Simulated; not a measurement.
The copper ion Cu2+, configuration [Ar] 3d8 4p1 (not the ground configuration).

All-electron calculation, non-relativistic Kohn-Sham, PBE, spin-polarised, spherical densities, point nucleus; open shells are filled with parallel spins first. Program: a radial shooting solver on a logarithmic mesh with Libxc functionals.

Energy parts (hartree):
part                       energy
total                 -1638.62875
kinetic                1637.50830
electron-nucleus      -3889.15751
Hartree                 678.88208
exchange-correlation    -65.86162

Orbitals (lengths in bohr, moments of r in powers of bohr; <r^-3> diverges for s and p1/2):
orbital  occ.  eigenvalue (hartree)     <r^2>  <r^-3>       <r^4>      <r>
1s up       1             -322.7234  0.003751       -  0.00003584  0.05291
1s down     1             -322.7220  0.003751       -  0.00003584  0.05291
2s up       1             -39.56856   0.06719       -    0.007822   0.2388
2s down     1             -39.51968   0.06708       -    0.007795   0.2386
2p up       3             -34.84609   0.05297   673.1    0.005654   0.2079
2p down     3             -34.80921   0.05287   674.1    0.005629   0.2077
3s up       1              -5.40158    0.5891       -      0.5609   0.7147
3s down     1              -5.30940    0.5911       -      0.5651   0.7159
3p up       3              -3.92664    0.6450   87.60      0.7246   0.7402
3p down     3              -3.83497    0.6483   86.93      0.7329   0.7420
3d up       5              -1.44564    0.9439   9.089       2.158   0.8585
3d down     3              -1.35482    0.9639   8.972       2.263   0.8666
4p up       1              -0.67714     7.631   6.817       91.66    2.587
4p down     0              -0.61280     7.616   6.827       91.69    2.584

The highest occupied level is 4p up at -18.426 eV. Virial ratio -V/T = 2.00068. Spin moment in Bohr magnetons: 3. The spin density at the nucleus is -0.553 e/bohr^3 (1s -0.064, 2s -1.138, 3s 0.649), a Fermi contact field of -29 T.

The calculation behind this took 0.2 s (wall time) on one thread (processor not recorded).
